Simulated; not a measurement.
Reactions of Cl$_{2}$H$_{4}$OSSi$_{2}$ (`O[SiH2]S[SiH](Cl)Cl`).

Calculated with an electronic-structure code (gas phase, PBE0-D4/def2-TZVP geometries, no zero-point term in ΔE). CCSD(T)/CBS is the MP2 limit (def2-TZVPP, def2-QZVPP) plus CCSD(T) − MP2 in def2-TZVPP, frozen cores. This one scheme is used for every species, atoms too. No spin–orbit coupling; open shells (•) take unrestricted orbitals. Spin–orbit coupling would lower the free atoms: a little for Cl, O, S, Si. Elements past krypton have def2 core potentials. For Ge, W outer-core shells are correlated without core-valence functions, so the limit isn't a true one: a few kJ/mol of doubt a bond, and 10 to 20 or more in all where bonds break to atoms. Scalar relativity is left out up to krypton. Each species was taken in one conformer, which may not be the lowest.

```tsv
reaction	MP2/CBS(def2) (kJ/mol)	CCSD(T)/CBS(def2) (kJ/mol)
`O[SiH2]S[SiH](Cl)Cl` + `N[SiH2]N` → `N[SiH2]N[SiH2]O` + `S[SiH](Cl)Cl`	9	4
`O[SiH2]S[SiH](Cl)Cl` → 2 Cl• + 4 H• + O• + S• + 2 Si•	3483	3391
`O[SiH2]S[SiH](Cl)Cl` + `C=C` → `C=C[SiH2]S[SiH](Cl)Cl` + H₂O	88	90
`O[SiH2]S[SiH](Cl)Cl` + `[NH]=[W](=[NH])([OH])[Cl]` → `Cl[SiH2]S[SiH](Cl)Cl` + `[NH]=[W](=[NH])([OH])[OH]`	59	48
`O[SiH2]S[SiH](Cl)Cl` + `O[SiH](O)[O][GeH3]` → `Cl[SiH](Cl)[O][GeH3]` + `O[SiH2]S[SiH](O)O`	-3	-4
`O[SiH2]S[SiH](Cl)Cl` + HCl → `Cl[SiH2]S[SiH](Cl)Cl` + H₂O	2	6
`O[SiH2]S[SiH](Cl)Cl` + `CO[SiH2][SiH3]` → `O[SiH2]O[SiH2][SiH3]` + `CS[SiH](Cl)Cl`	-100	-98
`O[SiH2]S[SiH](Cl)Cl` → `Cl[Si]Cl` + `O[SiH2]S`	241	218
`O[SiH2]S[SiH](Cl)Cl` + `NBF` → `N[SiH](Cl)Cl` + `O[SiH2]SBF`	66	63
`O[SiH2]S[SiH](Cl)Cl` + `OC=S` → `O[SiH2]OC=S` + `S[SiH](Cl)Cl`	-18	-23
```

Largest T1 diagnostic: 0.020, for `[NH]=[W](=[NH])([OH])[OH]`.

Wall-clock times of runs on species here (2 to 13 atoms): PBE0-D4/def2-TZVPP single point (24 runs), 0.2 to 9.5 s each on 2 to 4 threads, plus one NVIDIA H100 GPU for 4 of the runs; PBE0-D4/def2-TZVP vibrational analysis (16 runs), 0.8 s to 8.4 min each on 2 to 4 threads. They ran on various AMD EPYC, Arm Neoverse and Intel Xeon processors (where recorded). Some hosts and some GPUs were shared with other jobs. The program was a development build.
